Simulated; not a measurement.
Reaction (redistribution): `FC[NH][ZnH]` + `C#C[SiH2]F` → `C#[C][ZnH]` + `FCN[SiH2]F`

Program: an electronic-structure code. Geometries: PBE0-D4/def2-TZVP. ΔE: electronic, gas phase. CBS: MP2 limit from def2 TZ/QZ plus the TZ coupled-cluster correction, frozen cores. This one scheme is used for every species. DFT in def2-TZVPP. B3LYP here is the variant with VWN-RPA as its local correlation; programs differ in this. Scalar relativity is left out up to krypton. One conformer a species, not always the lowest.

`FC[NH][ZnH]`:

```xyz
8

F    -1.416   -0.804   -0.894
C    -0.014   -0.786   -0.684
N     0.454    0.439   -0.201
Zn    0.037    1.075    1.470
H     0.173   -1.595    0.029
H     0.422   -1.042   -1.654
H     0.565    1.115   -0.942
H    -0.222    1.598    2.875
```

`C#C[SiH2]F`:

```xyz
7

C    -0.998   -1.687   -0.145
C    -0.384   -0.653   -0.054
Si    0.513    0.923    0.052
F     1.713    0.774    1.093
H    -1.538   -2.602   -0.222
H     1.087    1.262   -1.268
H    -0.394    1.983    0.542
```

`C#[C][ZnH]`:

```xyz
5

C     0.537    0.354    1.434
C     0.126    0.081    0.328
Zn   -0.518   -0.343   -1.388
H     0.898    0.595    2.408
H    -1.043   -0.687   -2.782
```

`FCN[SiH2]F`:

```xyz
10

F    -1.075   -0.491    1.861
C    -0.295    0.489    1.252
N     0.570   -0.043    0.274
Si    0.146   -0.316   -1.360
F    -0.650   -1.678   -1.618
H     0.265    0.976    2.054
H    -0.987    1.200    0.792
H     1.380   -0.510    0.654
H     1.397   -0.415   -2.141
H    -0.751    0.787   -1.767
```

| level | ΔE (kcal/mol) | difference from CCSD(T)/CBS |
| --- | --- | --- |
| PBE-D4 | -11.4 | 0.8 |
| r2SCAN-D4 | -12.3 | -0.1 |
| PBE0-D4 | -12.9 | -0.7 |
| B3LYP-D4 | -12.3 | -0.1 |
| ωB97X-V | -13.5 | -1.3 |
| ωB97M-V | -14.0 | -1.8 |
| B2PLYP | -12.5 | -0.3 |
| PBE | -11.2 | 1.0 |
| r2SCAN | -12.3 | -0.1 |
| PBE0 | -12.7 | -0.5 |
| B3LYP | -12.1 | 0.1 |
| HF/def2-TZVPP | -15.5 | -3.3 |
| MP2/def2-TZVPP | -13.1 | -0.9 |
| SCS-MP2/def2-TZVPP | -13.1 | -0.9 |
| CCSD/def2-TZVPP | -13.7 | -1.5 |
| CCSD(T)/def2-TZVPP | -13.5 | -1.3 |
| HF/def2-QZVPP | -15.0 | -2.8 |
| MP2/def2-QZVPP | -12.2 | 0.0 |
| SCS-MP2/def2-QZVPP | -12.2 | 0.0 |
| HF/CBS(def2) | -15.0 | -2.8 |
| MP2/CBS(def2) | -11.8 | 0.4 |
| CCSD/CBS(def2) | -12.4 | -0.2 |
| CCSD(T)/CBS | -12.2 | 0 |

Largest T1 diagnostic among the species: 0.016.

From PBE to PBE0 (25 % exact exchange), in def2-TZVPP and without D4, ΔE moves by −1.6 kcal/mol. In def2-TZVPP, CCSD(T) changes the Hartree–Fock value by +2.0 kcal/mol (the triples alone add +0.2 kcal/mol) and MP2 changes it by +2.4 kcal/mol.

CCSD(T)/CBS has its own doubt, a few kJ/mol, so smaller differences from it don't rank the levels.

Wall times of runs on species here (5 to 10 atoms): PBE-D4/def2-TZVPP single point (4 runs), 1.1 to 2.9 s each on 2 to 4 threads; B3LYP-D4/def2-TZVPP single point (4 runs), 1.9 to 4.2 s each on 2 to 4 threads; wB97X-V/def2-TZVPP single point (4 runs), 3 to 9.6 s each on 2 to 4 threads; CCSD(T)/def2-QZVPP single point, 8.5 s on one NVIDIA H100 GPU, with 2 threads; PBE0-D4/def2-TZVP relaxation (4 runs), 9.5 to 26 s each on 2 to 4 threads; PBE0-D4/def2-TZVP vibrational analysis, 4.4 min on 2 threads. They ran on various AMD EPYC and Intel Xeon processors (where recorded). Some hosts and some GPUs were shared, so the times are rough. The program was a development build.
